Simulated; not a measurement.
Strength of the C–C bond: C3H9Al → AlH(CH2)(CH3) + CH3

Species: C3H9Al `C[CH2][AlH][CH3]`, singlet; AlH(CH2)(CH3), doublet; CH3 (methyl radical) `[CH3]`, doublet. 

Shapes, held fixed at every level: PBE0-D4/def2-TZVP. Flexible molecules stand in one conformer, not always the lowest. Programs: an electronic-structure code. The zero-point and thermal change to 298 K, harmonic and unscaled (PBE0-D4/def2-TZVP), is -24.2 kJ/mol.

```tsv
level	kind	ΔH(298 K) (kJ/mol)	less CCSD(T)/CBS estimate	core time (sum over the molecules)
SPW92/def2-TZVPP	LDA	+419.0	+78.7	7.8 s
PBE-D4/def2-TZVPP	GGA	+344.5	+4.2	16 s
B3LYP-D4/def2-TZVPP	global hybrid	+322.3	-18.0	27 s
PBE0-D4/def2-TZVPP	global hybrid	+336.5	-3.8	18 s
wB97X-V/def2-TZVPP	range-separated hybrid	+344.1	+3.8	48 s
MP2/def2-SVP	perturbation theory	+350.2	+9.9	–
CCSD(T)/def2-SVP	coupled cluster or CI	+334.3	-6.0	20 s
CCSD(T)/CBS estimate	coupled cluster or CI	+340.3	0.0	11 min
```

The highest level, CCSD(T)/CBS estimate, gives ΔH(298 K) = +340.3 kJ/mol; the levels span +322.3 to +419.0. The column of differences is taken from that level and isn't an error. No measured value is set beside it here. Open shells run unrestricted unless RO is named. The CBS estimate extrapolates MP2 from def2-TZVPP and def2-QZVPP and adds CCSD(T) − MP2 in the triple-zeta set, cores frozen. Core time is wall time times threads, on shared x86 and Arm servers, and rough.

Timing: 21 of the runs behind this (inputs of 4 to 13 atoms) needed 0.25 s to 2 min of wall time each (median 2.3 s), on 2 to 4 threads of Intel Xeon at 2.8 GHz (where recorded). Some hosts were shared with other jobs. The program was a development build.
